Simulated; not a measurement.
Ga(PH3)Me3 (C3H12GaP). Charge 0, multiplicity 1. Geometry PBE-D4/def2-SVP.

Cartesian coordinates in Å:
```
C -1.467 -1.522 0.268
C 1.028 -0.403 -1.824
C -1.045 1.857 -0.254
Ga -0.340 -0.011 -0.413
P 1.327 0.071 1.623
H 2.043 -1.113 1.997
H 0.869 0.406 2.939
H 2.460 0.950 1.616
H -2.279 -1.721 -0.464
H -1.955 -1.287 1.236
H -0.893 -2.464 0.382
H 0.512 -0.522 -2.801
H 1.579 -1.348 -1.634
H 1.765 0.417 -1.943
H -0.249 2.623 -0.358
H -1.579 2.030 0.702
H -1.775 2.036 -1.073
```

Another isomer (singlet) lies 0.35 eV lower at PBE0-D4/def2-TZVP; other spin states weren't run for this one.

(1) Estimate the orbital energies around the gap (eV) with HF/STO-3G, PBE-D4/def2-SVP, r2SCAN-D4/def2-TZVP, r2SCANh-D4/def2-TZVP, PBE0-D4/def2-SVP.

Results:

(1) 
| orbital | HF/STO-3G | PBE-D4/def2-SVP | r2SCAN-D4/def2-TZVP | r2SCANh-D4/def2-TZVP | PBE0-D4/def2-SVP |
| --- | --- | --- | --- | --- | --- |
| HOMO−9 | -12.53 | -9.73 | -10.17 | -10.71 | -11.24 |
| HOMO−8 | -12.47 | -8.99 | -9.50 | -10.04 | -10.52 |
| HOMO−7 | -9.67 | -8.87 | -9.38 | -9.93 | -10.41 |
| HOMO−6 | -8.55 | -8.87 | -9.38 | -9.93 | -10.41 |
| HOMO−5 | -8.55 | -8.60 | -9.11 | -9.65 | -10.12 |
| HOMO−4 | -6.43 | -8.60 | -9.11 | -9.65 | -10.12 |
| HOMO−3 | -6.43 | -8.52 | -9.04 | -9.58 | -10.04 |
| HOMO−2 | -5.54 | -6.99 | -7.35 | -7.79 | -8.22 |
| HOMO−1 | -5.46 | -5.67 | -6.04 | -6.49 | -6.91 |
| HOMO | -5.46 | -5.67 | -6.04 | -6.49 | -6.91 |
| LUMO | 8.68 | -0.57 | -0.69 | -0.36 | 0.32 |
| LUMO+1 | 10.74 | -0.57 | -0.68 | -0.36 | 0.32 |
| LUMO+2 | 10.75 | -0.17 | 0.12 | 0.37 | 0.67 |
| LUMO+3 | 12.27 | 0.53 | 0.53 | 0.78 | 1.32 |
| LUMO+4 | 14.50 | 1.93 | 1.54 | 1.84 | 2.80 |
| LUMO+5 | 15.68 | 1.98 | 2.01 | 2.22 | 2.81 |

Cost: 5 timed runs behind this (inputs of 17 atoms) took 0.3 to 8 s of wall time each (median 2.6 s), on 4 threads of Arm Neoverse V1. For example: PBE-D4/def2-SVP single point, 1.7 s; PBE0-D4/def2-SVP single point, 2.6 s; r2SCAN-D4/def2-TZVP single point, 7 s; r2SCANh-D4/def2-TZVP single point, 8 s. Launch command: `dft run in.yaml --threads 4 --pin off --events-out ev --progress --plain --max-ram 4787MiB`. Each time covers all that its run computed. The hosts were shared, and the program was a development build.
